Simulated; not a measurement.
Task: Charge is removed step by step from the 3p level of the bismuth ion Bi59+, starting from [Ar] 3d6. Method: non-relativistic Kohn-Sham, SCAN, spin-unpolarised, spherical densities, point nucleus; meta-GGA in the generalised Kohn-Sham scheme; relativity is left out, which matters for an element this heavy; computed with a radial shooting solver on a logarithmic mesh with Libxc functionals. At the starting occupation the eigenvalue is -6519.7 eV. Estimate the energy to remove one whole electron from this level, the eigenvalue at the end, and how far E(n) bends from a straight line.

Result: Delta-SCF 6585.4 eV; final eigenvalue -6651.2 eV; the deviation from the straight line is -16.444 eV at 0.5 electron removed, the largest on the grid computed. Slater's transition state (half an electron removed) gives 6585.4 eV. Integrating minus the eigenvalue over the occupation (Janak's theorem) gives 6585.4 eV. The mean slope of the eigenvalue, de/dn, is 132 eV per electron.

Timing: 9 timed runs behind this needed 0.06 s of wall time each, on one thread (processor not recorded).
